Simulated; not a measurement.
`[SiH3][SnH2][SiH3]` + `[CH3][Al]([AlH2])[CH2]Cl` → `[CH3][Al]([AlH2])[SiH3]` + `[SiH3][SnH2][CH2]Cl`  (redistribution)

Program: an electronic-structure code. Geometries: PBE0-D4/def2-TZVP. ΔE: electronic, gas phase. CBS: MP2 limit from def2 TZ/QZ plus the TZ coupled-cluster correction, frozen cores. DFT in def2-TZVPP. B3LYP here is the variant with VWN-RPA as its local correlation; programs differ in this. Elements past krypton have def2 core potentials. For Sn outer-core shells are correlated without core-valence functions, which leaves a few kJ/mol of doubt a bond. Each species was taken in one conformer, which may not be the lowest. Close contacts that the SMILES don't draw, and that count in the energies: Cl···Al 2.50 Å in `[CH3][Al]([AlH2])[CH2]Cl`.

**Question.** Is it downhill or uphill in electronic energy at CCSD(T)/CBS, and by how much? (Best estimate.)

**Answer.** Computed: Uphill: ΔE = +14.1 kcal/mol.

**Question.** What do these levels give: B3LYP-D4, ωB97M-V, B2PLYP, PBE, r2SCAN, PBE0, B3LYP, SCS-MP2/def2-TZVPP, CCSD/def2-TZVPP, SCS-MP2/def2-QZVPP, MP2/CBS(def2), CCSD/CBS(def2)? (An estimate is asked.)

**Answer.** The calculation gave: B3LYP-D4 14.2, ωB97M-V 16.0, B2PLYP 14.4, PBE 13.3, r2SCAN 15.4, PBE0 13.9, B3LYP 13.9, SCS-MP2/def2-TZVPP 14.0, CCSD/def2-TZVPP 13.4, SCS-MP2/def2-QZVPP 14.2, MP2/CBS(def2) 15.4, CCSD/CBS(def2) 13.8 kcal/mol.

Largest T1 diagnostic among the species: 0.013.

Wall-clock times of runs on species here (11 to 12 atoms): PBE0-D4/def2-TZVPP single point (4 runs), 2 to 7 s each; B3LYP-D4/def2-TZVPP single point (4 runs), 3.1 to 11 s each; PBE0-D4/def2-TZVP relaxation (4 runs), 13 s to 3.5 min each; CCSD(T)/def2-TZVPP single point (4 runs), 67 s to 5.1 min each. They ran on 4 threads of various Arm Neoverse processors (where recorded). Some hosts were shared with other jobs. The program was a development build.
